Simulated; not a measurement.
`BOC(F)Cl` + H₂ → `BOCF` + HCl at 400 K and 1 bar (hydrogenolysis of a C–Cl bond).

Program: an electronic-structure code. Geometries: PBE0-D4/def2-TZVP. ΔE: electronic, gas phase. CCSD(T)/CBS is the MP2 limit (def2-TZVPP, def2-QZVPP) plus CCSD(T) − MP2 in def2-TZVPP, frozen cores. This one scheme is used for every species. One conformer a species, not always the lowest.

| species | CCSD(T)/CBS energy (Eh) | H − E (kJ/mol) | S (J/(mol·K)) |
| --- | --- | --- | --- |
| `BOC(F)Cl` | -699.41246 | 150.9 | 344.1 |
| H₂ | -1.17544 | 38.0 | 139.0 |
| `BOCF` | -240.23545 | 172.4 | 310.7 |
| HCl | -460.38127 | 29.6 | 195.4 |

H − E and S are ideal-gas, rigid-rotor, harmonic terms from PBE0-D4/def2-TZVP, for one conformer and one mirror image of each species. For small species the MP2-based limit differs from directly extrapolated CCSD(T) by up to some mEh (0.8 for H₂); such offsets cancel only in part. 1 Eh = 2625.50 kJ/mol, R = 8.31446 J/(mol·K).

Task: By hand: ΔE, ΔH, ΔS and ΔG.

Result: ΔE = (-240.23545) + (-460.38127) − (-699.41246) − (-1.17544) = -0.02882 Eh = -75.7 kJ/mol. Δ(H − E) = 172.4 + 29.6 − 150.9 − 38.0 = 13.1, so ΔH = -62.6 kJ/mol. ΔS = 310.7 + 195.4 − 344.1 − 139.0 = 23.0 J/(mol·K). ΔG = -62.6 − 400 × (23.0)/1000 = -71.8 kJ/mol.

Task: By hand: the equilibrium constant, and the temperature at which ΔG would vanish if ΔH and ΔS stayed fixed.

Result: log₁₀ K = −ΔG/(RT ln 10) = 9.4. ΔH and −TΔS have one sign here, so there is no such temperature.

ΔH outweighs TΔS. A doubt of 5 kJ/mol in ΔE shifts log₁₀ K by 0.7 here. Other conformers and mirror images would add mixing entropy, several J/(mol·K) or more a flexible species. These are equilibria of isolated gas molecules and say nothing of rates. Largest T1 diagnostic: 0.013 (customary marks: 0.02 for closed shells, 0.045 for open ones).

Wall-clock times of runs on species here (2 to 8 atoms): CCSD(T)/def2-QZVPP single point (2 runs), 0.15 to 0.95 s each; PBE0-D4/def2-TZVPP single point (4 runs), 0.05 to 4 s each; PBE0-D4/def2-TZVP relaxation (4 runs), 0.15 to 54 s each; MP2/def2-QZVPP single point (2 runs), 14 to 28 s each; CCSD(T)/def2-TZVPP single point (4 runs), 0.1 s to 2.7 min each; PBE0-D4/def2-TZVP vibrational analysis (4 runs), 0.15 s to 2.7 min each. They ran on 2 threads of Arm Neoverse V1 (where recorded). Some hosts were shared with other jobs. The program was a development build.
